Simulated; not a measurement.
Neutral roentgenium inside a hard spherical wall (all orbitals vanish at R), configuration held at [Rn] 5f14 6d10 7s1 and not refilled when levels cross. All-electron calculation, scalar-relativistic Kohn-Sham, LDA (Slater exchange, VWN5 correlation), spin-unpolarised, spherical densities, finite nucleus; Fermi nuclear charge, rms radius 6.05 fm (estimated from 0.836 A^(1/3) + 0.57 fm). Program: a radial shooting solver on a logarithmic mesh with Libxc functionals. Eigenvalues in eV, with the zero of energy where the potential of the charges vanishes at infinity; a dash marks a level that is unbound or too diffuse for the functional's potential to be trusted. A positive occupied level is held by the wall or, in an anion where self-interaction has pushed it up, behind a barrier. The pressure on the wall is -dE/dV.

R (bohr)  E (hartree)  kinetic (hartree)    e(5f)    e(6p)   e(7s)   e(6d)  e(7p, empty)  e(7d, empty)  pressure (GPa)
free      -45759.5987          60047.673  -63.308  -56.465  -8.614  -6.616        -0.898             -               0
12        -45759.5987          60047.673  -63.308  -56.464  -8.614  -6.616        -0.859         2.272        < 0.0001
10        -45759.5986          60047.674  -63.304  -56.460  -8.611  -6.612        -0.771         3.162         0.00140
7         -45759.5951          60047.709  -63.124  -56.287  -8.466  -6.457         0.037         6.854           0.257
4         -45759.2156          60049.917  -57.276  -50.889  -2.770  -1.475        11.673        32.027            93.4
3.5       -45758.6975          60052.447  -52.634  -46.785   2.658   2.655        21.004        47.857             302
2.5       -45753.4489          60075.347  -28.349  -25.918  41.631  27.611        81.060        132.82            4940
2         -45739.8319          60131.421    5.540    6.133  117.30  70.446        184.18        260.70           29400

Timing: 8 timed runs behind this took 0.19 to 0.22 s of wall time each (median 0.21 s), on one thread (processor not recorded).
